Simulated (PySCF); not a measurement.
Orbital gap (eV) of eight silicon and germanium compounds: PBE beside M06-2X, computed with PySCF for isolated molecules in the bases named; differences from unrounded values. The eight are the first of their class met in an unordered collection, after screening for sound electronic states; none was chosen by its value. Each molecule has one DFT geometry for both levels.

```csv
molecule,basis,M06-2X,PBE,difference
"CH6GeO2Si, SMILES [CH3][GeH]1[O][SiH2][O]1",def2-TZVP,9.93,5.38,-4.55
"oxadisiletane (CH₆OSi₂), SMILES C1O[SiH2][SiH2]1",def2-TZVP,9.07,5.20,-3.87
"N,N-disilylpropan-2-amine (C₃H₁₃NSi₂), SMILES CC(C)N([SiH3])[SiH3]",def2-TZVP,9.15,5.01,-4.14
"C₃H₁₀OSi₂, SMILES C[Si@@H]1[C@H]([SiH3])OC1",def2-TZVP,9.30,4.94,-4.36
"CH6ClFOSi2, SMILES F[Si@@H](Cl)[C@@H]([SiH3])O",def2-TZVP,9.69,5.16,-4.53
"C₂H₄ClFSi, SMILES F[Si@@H](C=C)Cl",def2-TZVP,9.56,5.28,-4.27
"C₂H₇ClOSi, SMILES OCC[SiH2]Cl",def2-TZVP,10.48,6.00,-4.48
"F2H4SSi2, SMILES [SiH](S[SiH3])(F)F",def2-TZVP,9.56,5.48,-4.07
```

PBE lies below M06-2X in 8 and above it in 0 of the eight; the mean signed difference is -4.28 and the largest -4.55 eV.
